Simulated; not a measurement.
The numbers below are computed, except where a source is named.
Lr II, configuration [Rn] 5f14 6d0.5 7s1.5 (fractional occupations, a model configuration).

Level of theory: Dirac Kohn-Sham, PBEsol, spin-unpolarised, spherical densities, point nucleus; open shells are shared between the two j in proportion to 2j + 1 (a radial shooting solver on a logarithmic mesh with Libxc functionals).

Energy parts (eV):
part                       energy
total                 -1027950.68
kinetic                1366936.47
electron-nucleus      -2754635.21
Hartree                 375705.16
exchange-correlation    -15957.11

Orbitals (lengths in bohr, moments of r in powers of bohr):
orbital  occ.  eigenvalue (eV)      <r>
1s1/2       2        -153807.5  0.01138
2s1/2       2        -30051.26  0.04690
2p1/2       2        -29054.74  0.03731
2p3/2       4        -22211.96  0.04919
3s1/2       2        -7850.246   0.1231
3p1/2       2        -7402.456   0.1149
3p3/2       4        -5779.422   0.1361
3d3/2       4        -5113.345   0.1165
3d5/2       6        -4809.982   0.1225
4s1/2       2        -2130.227   0.2651
4p1/2       2        -1923.101   0.2620
4p3/2       4        -1476.569   0.3019
4d3/2       4        -1161.363   0.2948
4d5/2       6        -1083.802   0.3060
4f5/2       6        -668.3263   0.2873
4f7/2       8        -646.4023   0.2926
5s1/2       2        -503.9771   0.5349
5p1/2       2        -417.3613   0.5497
5p3/2       4        -298.4726   0.6330
5d3/2       4        -174.7808   0.6868
5d5/2       6        -157.4430   0.7148
5f5/2       6         -20.2992   0.9769
5f7/2       8         -17.6467    1.012
6s1/2       2         -77.9803    1.174
6p1/2       2         -51.7343    1.302
6p3/2       4         -33.2343    1.587
6d3/2     0.2          -8.2753    2.576
6d5/2     0.3          -7.4139    2.776
7s1/2     1.5         -11.2511    3.190

The highest occupied level is 6d5/2 at -7.414 eV. Summed over all electrons, <r^2> = 69.00 bohr^2, which gives a Langevin (diamagnetic) susceptibility term of -54.7 x 10^-6 cm^3/mol. The density falls to 0.001 e/bohr^3 at r = 4.50 bohr.

Time and hardware: the run behind this took 0.23 s of wall time on one thread (processor not recorded).
